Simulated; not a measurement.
V(OPh)Cl3 (C₆H₅Cl₃OV). Total charge 0; doublet. Geometry PBE-D4/def2-SVP.

Cartesian coordinates in Å:
```
V 1.715 2.149 1.352
O 1.260 0.493 0.990
C 0.327 -0.167 0.257
C 0.386 -1.578 0.247
C -0.557 -2.297 -0.495
C -1.553 -1.622 -1.223
C -1.603 -0.218 -1.207
C -0.668 0.519 -0.471
H 1.176 -2.079 0.826
H -0.514 -3.397 -0.506
H -2.291 -2.193 -1.805
H -2.381 0.312 -1.776
H -0.697 1.618 -0.450
Cl -0.075 3.047 2.177
Cl 2.067 3.049 -0.585
Cl 3.408 2.365 2.669
```

The 6-31G sets use Cartesian d functions. B3LYP takes the VWN-RPA correlation. At HF/6-31G the charge 0 doublet is spin-contaminated (final ⟨S²⟩ up to 1.36, 0.75 for a pure state).

(1) Estimate the α-spin orbital energies around the gap (eV) with HF/6-31G, PBE-D4/def2-SVP, PBE-D4/def2-TZVP, B3LYP-D4/6-31G, PBE0-D4/def2-TZVP.

## Answers

(1) 
```json
{"orbital": "HOMO−13", "HF/6-31G": "-15.07", "PBE-D4/def2-SVP": "-9.29", "PBE-D4/def2-TZVP": "-9.42", "B3LYP-D4/6-31G": "-10.84", "PBE0-D4/def2-TZVP": "-11.15"}
{"orbital": "HOMO−12", "HF/6-31G": "-14.69", "PBE-D4/def2-SVP": "-9.28", "PBE-D4/def2-TZVP": "-9.36", "B3LYP-D4/6-31G": "-10.74", "PBE0-D4/def2-TZVP": "-10.90"}
{"orbital": "HOMO−11", "HF/6-31G": "-14.62", "PBE-D4/def2-SVP": "-9.21", "PBE-D4/def2-TZVP": "-9.35", "B3LYP-D4/6-31G": "-10.58", "PBE0-D4/def2-TZVP": "-10.89"}
{"orbital": "HOMO−10", "HF/6-31G": "-14.56", "PBE-D4/def2-SVP": "-9.10", "PBE-D4/def2-TZVP": "-9.20", "B3LYP-D4/6-31G": "-10.39", "PBE0-D4/def2-TZVP": "-10.64"}
{"orbital": "HOMO−9", "HF/6-31G": "-14.23", "PBE-D4/def2-SVP": "-8.72", "PBE-D4/def2-TZVP": "-8.86", "B3LYP-D4/6-31G": "-10.39", "PBE0-D4/def2-TZVP": "-10.62"}
{"orbital": "HOMO−8", "HF/6-31G": "-14.07", "PBE-D4/def2-SVP": "-8.64", "PBE-D4/def2-TZVP": "-8.81", "B3LYP-D4/6-31G": "-10.01", "PBE0-D4/def2-TZVP": "-10.27"}
{"orbital": "HOMO−7", "HF/6-31G": "-13.98", "PBE-D4/def2-SVP": "-8.51", "PBE-D4/def2-TZVP": "-8.66", "B3LYP-D4/6-31G": "-9.99", "PBE0-D4/def2-TZVP": "-10.19"}
{"orbital": "HOMO−6", "HF/6-31G": "-13.87", "PBE-D4/def2-SVP": "-8.37", "PBE-D4/def2-TZVP": "-8.53", "B3LYP-D4/6-31G": "-9.83", "PBE0-D4/def2-TZVP": "-10.04"}
{"orbital": "HOMO−5", "HF/6-31G": "-13.15", "PBE-D4/def2-SVP": "-7.81", "PBE-D4/def2-TZVP": "-7.99", "B3LYP-D4/6-31G": "-9.14", "PBE0-D4/def2-TZVP": "-9.40"}
{"orbital": "HOMO−4", "HF/6-31G": "-13.06", "PBE-D4/def2-SVP": "-7.74", "PBE-D4/def2-TZVP": "-7.91", "B3LYP-D4/6-31G": "-9.12", "PBE0-D4/def2-TZVP": "-9.37"}
{"orbital": "HOMO−3", "HF/6-31G": "-12.96", "PBE-D4/def2-SVP": "-7.54", "PBE-D4/def2-TZVP": "-7.74", "B3LYP-D4/6-31G": "-8.89", "PBE0-D4/def2-TZVP": "-9.16"}
{"orbital": "HOMO−2", "HF/6-31G": "-12.72", "PBE-D4/def2-SVP": "-6.86", "PBE-D4/def2-TZVP": "-6.93", "B3LYP-D4/6-31G": "-7.69", "PBE0-D4/def2-TZVP": "-7.90"}
{"orbital": "HOMO−1", "HF/6-31G": "-10.46", "PBE-D4/def2-SVP": "-6.38", "PBE-D4/def2-TZVP": "-6.47", "B3LYP-D4/6-31G": "-7.42", "PBE0-D4/def2-TZVP": "-7.77"}
{"orbital": "HOMO", "HF/6-31G": "-10.06", "PBE-D4/def2-SVP": "-5.08", "PBE-D4/def2-TZVP": "-5.20", "B3LYP-D4/6-31G": "-7.24", "PBE0-D4/def2-TZVP": "-7.37"}
{"orbital": "LUMO", "HF/6-31G": "-1.32", "PBE-D4/def2-SVP": "-4.73", "PBE-D4/def2-TZVP": "-4.84", "B3LYP-D4/6-31G": "-4.65", "PBE0-D4/def2-TZVP": "-4.38"}
{"orbital": "LUMO+1", "HF/6-31G": "-1.29", "PBE-D4/def2-SVP": "-4.07", "PBE-D4/def2-TZVP": "-4.20", "B3LYP-D4/6-31G": "-3.84", "PBE0-D4/def2-TZVP": "-3.56"}
{"orbital": "LUMO+2", "HF/6-31G": "-0.29", "PBE-D4/def2-SVP": "-3.64", "PBE-D4/def2-TZVP": "-3.76", "B3LYP-D4/6-31G": "-3.32", "PBE0-D4/def2-TZVP": "-3.10"}
{"orbital": "LUMO+3", "HF/6-31G": "-0.14", "PBE-D4/def2-SVP": "-3.41", "PBE-D4/def2-TZVP": "-3.55", "B3LYP-D4/6-31G": "-3.14", "PBE0-D4/def2-TZVP": "-2.87"}
{"orbital": "LUMO+4", "HF/6-31G": "2.38", "PBE-D4/def2-SVP": "-1.67", "PBE-D4/def2-TZVP": "-1.82", "B3LYP-D4/6-31G": "-0.81", "PBE0-D4/def2-TZVP": "-0.87"}
{"orbital": "LUMO+5", "HF/6-31G": "3.08", "PBE-D4/def2-SVP": "-1.27", "PBE-D4/def2-TZVP": "-1.42", "B3LYP-D4/6-31G": "-0.45", "PBE0-D4/def2-TZVP": "-0.42"}
{"orbital": "β HOMO", "HF/6-31G": "-9.68", "PBE-D4/def2-SVP": "-6.36", "PBE-D4/def2-TZVP": "-6.45", "B3LYP-D4/6-31G": "-7.26", "PBE0-D4/def2-TZVP": "-7.40"}
{"orbital": "β LUMO", "HF/6-31G": "-0.21", "PBE-D4/def2-SVP": "-4.17", "PBE-D4/def2-TZVP": "-4.29", "B3LYP-D4/6-31G": "-3.73", "PBE0-D4/def2-TZVP": "-3.47"}
```

Time and hardware: 5 timed runs behind this (inputs of 16 atoms) took 7.5 to 76 s of wall time each (median 12 s), on 6 threads of Intel Xeon at 2.7 GHz. Among them: PBE-D4/def2-SVP single point, 7.5 s; B3LYP-D4/6-31G single point, 12 s; PBE-D4/def2-TZVP single point, 21 s; PBE0-D4/def2-TZVP single point, 76 s. Launch command: `dft run in.yaml --threads 6 --pin off --events-out ev --progress --plain --max-ram 7833MiB`. This isn't a like-for-like benchmark. The hosts were shared, so the times are rough. The program was a development build.
